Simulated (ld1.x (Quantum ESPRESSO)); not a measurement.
## Logarithmic derivatives: francium (Fr), ultrasoft

Fr, ultrasoft, made with ld1.x (Quantum ESPRESSO) 7.5 (PBE, scalar-relativistic). Core [Xe] 4f14 5d10, reference 6s2 6p6 6d0 7s0.5 7p0.5. Waves: 6s (bound): rcut 2.45, rcutus 2.75 bohr; 7s (bound): rcut 2.45, rcutus 2.75 bohr; 6p (bound): rcut 4.00, rcutus 4.25 bohr; 7p (bound): rcut 4.00, rcutus 4.25 bohr; 6d (bound, empty): rcut 3.45, rcutus 4.05 bohr; 6d channel at 2.25 Ry: rcut 3.45, rcutus 4.05 bohr. Local part: all-electron potential smoothed inside 3.30 bohr (lloc = -1). Core correction: none. Augmentation charge: PSQ, inside the norm-conserving radii.

The phase is arctan(r·u′/u) with u = r·R(r), unwrapped; energies in Ry, scanned from -4 to 5 Ry. A pole is an energy at which the radial function vanishes at the test radius. The pseudo phase is shifted by a multiple of π to meet the all-electron one at the reference energy, and phase errors are pseudo minus all-electron; the curves can meet again beyond the range given. Levels narrower than the energy grid can be missing from the lists of poles.

```csv
channel,radius (bohr),reference energy (Ry),"poles, all-electron","poles, pseudo",unbroken range about the reference energy with phases within 0.05 rad,phase error 1 Ry above the reference energy (rad)
p,4.61,-0.07,"-0.92, 1.34, 4.68","-0.91, -0.58, 0.94",-0.4 to 0.1,-0.108
d,4.61,-0.05,"0.36, 2.65","0.35, 2.64",below 1.1,-0.019
```

The ghost test of this file was not conclusive. Its overlap operator is not positive definite in a basis up to 400 Ry (lowest eigenvalue s -0.06, p -0.83), so the file is unfit for use: the generalised eigenproblem breaks down once the basis is large enough, and its test numbers describe a broken file.

Phases in the d channel:

```json
{"E (Ry)": "-4.00", "all-electron": "1.461", "pseudo": "1.461"}
{"E (Ry)": "-3.52", "all-electron": "1.454", "pseudo": "1.454"}
{"E (Ry)": "-3.04", "all-electron": "1.445", "pseudo": "1.445"}
{"E (Ry)": "-2.56", "all-electron": "1.433", "pseudo": "1.433"}
{"E (Ry)": "-2.08", "all-electron": "1.417", "pseudo": "1.417"}
{"E (Ry)": "-1.60", "all-electron": "1.395", "pseudo": "1.394"}
{"E (Ry)": "-1.12", "all-electron": "1.356", "pseudo": "1.356"}
{"E (Ry)": "-0.64", "all-electron": "1.272", "pseudo": "1.271"}
{"E (Ry)": "-0.16", "all-electron": "0.736", "pseudo": "0.735"}
{"E (Ry)": "0.32", "all-electron": "-1.542", "pseudo": "-1.545"}
{"E (Ry)": "0.80", "all-electron": "-1.806", "pseudo": "-1.817"}
{"E (Ry)": "1.28", "all-electron": "-2.849", "pseudo": "-2.961"}
{"E (Ry)": "1.76", "all-electron": "-4.466", "pseudo": "-4.471"}
{"E (Ry)": "2.24", "all-electron": "-4.645", "pseudo": "-4.645"}
{"E (Ry)": "2.72", "all-electron": "-4.722", "pseudo": "-4.724"}
{"E (Ry)": "3.20", "all-electron": "-4.786", "pseudo": "-4.799"}
{"E (Ry)": "3.68", "all-electron": "-4.886", "pseudo": "-5.000"}
{"E (Ry)": "4.16", "all-electron": "-5.366", "pseudo": "-7.468"}
{"E (Ry)": "4.64", "all-electron": "-7.513", "pseudo": "-7.768"}
```

The run behind this needed 2.4 s on one thread (processor not recorded).
